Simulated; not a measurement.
Pa III, configuration [Hg] 5f2 6p4 6d1 7p2 (not the ground configuration).

Method: Dirac Kohn-Sham, BLYP, spin-unpolarised, spherical densities, point nucleus; open shells are shared between the two j in proportion to 2j + 1; computed with a radial shooting solver on a logarithmic mesh with Libxc functionals.

Energy parts (eV):
total: -742885.63
kinetic: 906400.12
electron-nucleus: -1912072.68
Hartree: 275564.37
exchange-correlation: -12777.43

Orbitals (lengths in bohr, moments of r in powers of bohr):
orbital      occ.  eigenvalue (eV)       <r^4>  small-component weight
1s1/2           2        -112827.6   2.070e-07                1.24e-01
2s1/2           2        -21002.44  0.00002827                2.93e-02
2p1/2           2        -20241.16  0.00001624                2.94e-02
2p3/2           4        -16612.59  0.00003016                2.49e-02
3s1/2           2        -5298.009    0.001007                1.00e-02
3p1/2           2        -4953.176   0.0008568                9.97e-03
3p3/2           4        -4119.552    0.001345                8.66e-03
3d3/2           4        -3573.191   0.0008545                8.56e-03
3d5/2           6        -3403.177   0.0009729                8.23e-03
4s1/2           2        -1356.808     0.02060                3.62e-03
4p1/2           2        -1202.207     0.02107                3.51e-03
4p3/2           4        -986.0924     0.03184                3.01e-03
4d3/2           4        -739.7599     0.03371                2.80e-03
4d5/2           6        -699.9234     0.03782                2.68e-03
4f5/2           6        -376.4637     0.04148                2.34e-03
4f7/2           8        -366.1954     0.04388                2.29e-03
5s1/2           2        -316.7112      0.3805                1.15e-03
5p1/2           2        -257.3395      0.4617                1.05e-03
5p3/2           4        -206.9588      0.7041                8.83e-04
5d3/2           4        -120.2992       1.222                6.94e-04
5d5/2           6        -112.8599       1.385                6.57e-04
6s1/2           2         -67.5556       8.536                2.89e-04
6p1/2     1.33333         -49.9965       13.16                2.36e-04
6p3/2     2.66667         -40.9738       20.83                1.90e-04
5f5/2    0.857143         -24.5487       10.75                2.97e-04
5f7/2     1.14286         -23.7286       11.71                2.86e-04
6d3/2         0.4         -20.1141       72.94                1.06e-04
6d5/2         0.6         -19.2363       82.98                9.98e-05
7p1/2    0.666667         -14.1056       365.6                5.03e-05
7p3/2     1.33333         -12.4436       532.6                4.27e-05

The highest occupied level is 7p3/2 at -12.444 eV. The density falls to 0.001 e/bohr^3 at r = 5.29 bohr. Summed over all electrons, <r^2> = 87.46 bohr^2, which gives a Langevin (diamagnetic) susceptibility term of -69.3 x 10^-6 cm^3/mol.

The run behind this needed 0.24 s of wall time on one thread (processor not recorded).
